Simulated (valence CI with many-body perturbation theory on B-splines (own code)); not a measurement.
# Forbidden lines of No36+

Level of theory: valence CI with perturbative core correlation (CI+MBPT): six valence electrons over a frozen Dirac-Fock core [Kr] 4d10 4f14, radial functions for each j: 9 s, 9 p, 8 d, 6 f, 3 g, 1 h, with the one-electron correlation potential Σ1 (screened to all orders), the two-electron term Σ2, the three-electron term Σ3, Breit, model QED; selected single and double excitations, second order for the rest, scaled by the run's own slope (own B-spline code, finite nucleus).

The last digits are not significant, and no measured levels were compared; by estimate large intervals hold to a few tenths of a per cent, small ones and those within an open d or f shell to about a per cent. Among the levels kept, up to 320 cm⁻¹ of a level comes from second order outside the variational space, and about a tenth of that is noise between levels of different J, which matters for small intervals. The list stops below the first excitations out of the core.

Lines 1 to 11 of 11 in falling wavelength, among levels below 2110500 cm⁻¹, chosen from the decays that carry over 1 % of a level's rate. Wavelengths and rates use the calculated energies. Electric multipoles are in the length gauge, E1 and E2 with the static RPA response of the core. S is in atomic units (e²a₀⁴ for E2 and M2, e²a₀⁶ for E3), for M1 in squared Bohr magnetons. Weak lines are less certain than strong ones. Lines between different terms over intervals too small for the method are left out, as are lines whose strength nearly cancels.

Levels are named by their leading jj configuration (3d3/2^4 stands for four electrons in 3d with j = 3/2), which in mixed levels can hold well under half, so a name can repeat and another be missing.

```tsv
λ vac (nm)	Upper	Lower	Type	A (s⁻¹)	S (a.u.)
630.4	(5s^2 5p1/2^2 5p3/2 5d3/2) J=0	(5s^2 5p1/2^2 5p3/2 5d3/2) J=2	E2	1.11e-02	9.86e-02
187.4	(5s^2 5p1/2^2 5p3/2^2) J=0	(5s^2 5p1/2^2 5p3/2^2) J=2	E2	4.78e+00	9.88e-02
55.26	(5s^2 5p1/2^2 5p3/2 5d5/2) J=4	(5s^2 5p1/2^2 5p3/2 5d3/2) J=3	M1	6.91e+04	3.89e+00
9.503	(5s^2 5p1/2 5p3/2^3) J=1	(5s^2 5p1/2^2 5p3/2^2) J=0	M1	6.72e+06	6.41e-01
9.280	(5s^2 5p1/2 5p3/2^3) J=2	(5s^2 5p1/2^2 5p3/2^2) J=0	E2	1.25e+06	3.83e-02
9.071	(5s^2 5p1/2^2 5p3/2 5d3/2) J=0	(5s^2 5p1/2^2 5p3/2^2) J=2	M2	5.11e-01	2.80e-09
9.045	(5s^2 5p1/2 5p3/2^3) J=1	(5s^2 5p1/2^2 5p3/2^2) J=2	M1	1.88e+07	1.55e+00
9.045	(5s^2 5p1/2 5p3/2^3) J=1	(5s^2 5p1/2^2 5p3/2^2) J=2	E2	3.54e+06	5.74e-02
8.842	(5s^2 5p1/2 5p3/2^3) J=2	(5s^2 5p1/2^2 5p3/2^2) J=2	M1	1.15e+07	1.48e+00
8.842	(5s^2 5p1/2 5p3/2^3) J=2	(5s^2 5p1/2^2 5p3/2^2) J=2	E2	5.29e+06	1.28e-01
7.745	(5s^2 5p1/2^2 5p3/2 5d5/2) J=4	(5s^2 5p1/2^2 5p3/2^2) J=2	M2	8.69e+03	1.95e-04
```

The run behind this took 9.9 min (wall time) on one thread of Intel Xeon at 2.3 GHz. The host was shared, so the time is rough.
